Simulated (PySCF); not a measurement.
Excitations are Tamm–Dancoff values on a coarser integration grid. The basis has no diffuse functions, so Rydberg states are missing or too high.

Cartesian coordinates (Å):
```xyz
7

B      1.9459    -0.1988     0.1088
B      0.4396     0.0075     0.1425
C     -1.0732     0.1516     0.1212
H      3.1057    -0.3581     0.0817
H     -1.4001    -0.6207    -0.5964
H     -1.4432     1.1017    -0.2716
H     -1.5747    -0.0831     1.0632
```
Charge 0, multiplicity 1.

Q: What is the computed HOMO, S1 oscillator strength, total energy, T1 excitation (TDA) and brightest of the four lowest singlets (TDA) (PBE-D3(BJ)/def2-TZVP // B3LYP-D3(BJ)/def2-TZVP in PySCF)?

A: 
The HOMO comes out as -4.26 eV. The S1 oscillator strength comes out as 0.011 and the total energy is -89.9475 Ha. The T1 excitation (TDA) is 3.53 eV and the brightest of the four lowest singlets (TDA) comes out as 5.79 eV.
